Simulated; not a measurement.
Ionisation of the mendelevium ion Md2+, [Rn] 5f13, to [Rn] 5f12 as the strength of local exchange is varied. Calculated with a radial shooting solver on a logarithmic mesh with Libxc functionals: scalar-relativistic Kohn-Sham, Slater X-alpha exchange (alpha = 2/3 is LDA exchange), no correlation, spin-polarised, spherical densities, point nucleus; open shells are filled with parallel spins first (spin-orbit coupling, left out, can overturn this in heavy ions).

alpha = 0.667: E(Md2+) (hartree) -35625.4593; exchange (hartree) -533.5011; IE (eV) 26.051; -e of the level emptied (eV) 18.666 (5f); <r> of it (bohr) 1.085
alpha = 0.683: E(Md2+) (hartree) -35638.3883; exchange (hartree) -546.5103; IE (eV) 26.440; -e of the level emptied (eV) 19.020 (5f); <r> of it (bohr) 1.082
alpha = 0.716: E(Md2+) (hartree) -35665.0700; exchange (hartree) -573.3729; IE (eV) 27.254; -e of the level emptied (eV) 19.763 (5f); <r> of it (bohr) 1.075
alpha = 0.761: E(Md2+) (hartree) -35701.4885; exchange (hartree) -610.0711; IE (eV) 28.384; -e of the level emptied (eV) 20.799 (5f); <r> of it (bohr) 1.066
alpha = 0.814: E(Md2+) (hartree) -35744.4322; exchange (hartree) -653.3929; IE (eV) 29.746; -e of the level emptied (eV) 22.054 (5f); <r> of it (bohr) 1.055
alpha = 0.836: E(Md2+) (hartree) -35762.2740; exchange (hartree) -671.4071; IE (eV) 30.321; -e of the level emptied (eV) 22.586 (5f); <r> of it (bohr) 1.051
alpha = 0.958: E(Md2+) (hartree) -35861.3861; exchange (hartree) -771.6402; IE (eV) 33.609; -e of the level emptied (eV) 25.645 (5f); <r> of it (bohr) 1.029

NIST Atomic Spectra Database: 24.3 +/- 0.4 eV (semi-empirical). The central value is not met in this range of alpha. Open shells are spherical and high-spin; term and fine-structure splittings are not resolved. Spin-orbit splitting is averaged out at the scalar-relativistic level.

Run times: 14 timed runs behind this took 0.39 to 0.42 s of wall time each (median 0.41 s), on one thread (processor not recorded).
